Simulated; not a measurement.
A structure relaxed at PBE0-D4/def2-TZVP, charge 0, multiplicity 1:

| atom | x (Å) | y (Å) | z (Å) |
| --- | --- | --- | --- |
| N1 | -0.754 | 0.473 | 2.202 |
| C2 | -0.611 | -0.340 | 1.228 |
| B3 | 0.645 | -0.127 | 0.336 |
| Si4 | 0.517 | 0.126 | -1.663 |
| H5 | -1.672 | 0.379 | 2.640 |
| H6 | -1.395 | -1.062 | 0.952 |
| H7 | 1.718 | -0.052 | 0.859 |
| H8 | -0.856 | -0.051 | -2.211 |
| H9 | 0.986 | 1.499 | -2.002 |
| H10 | 1.421 | -0.847 | -2.342 |

Problem. Give its formula and SMILES.

Solution. CH6BNSi, `N=CB[SiH3]`.

Problem. Summarise the bond lengths by kind.

Solution. 1 × C–N 1.276 Å; 1 × H–N 1.022 Å; 1 × B–C 1.556 Å; 1 × C–H 1.101 Å; 1 × B–Si 2.019 Å; 1 × B–H 1.195 Å; 3 × H–Si 1.489 to 1.492 Å.

Computed with an electronic-structure code.

Wall times of runs on this molecule (10 atoms): PBE0-D4/def2-TZVP relaxation, 2.4 min; PBE0-D4/def2-TZVP vibrational analysis, 4 min. They ran on 2 threads of Arm Neoverse N1. The hosts were shared, and the program was a development build.
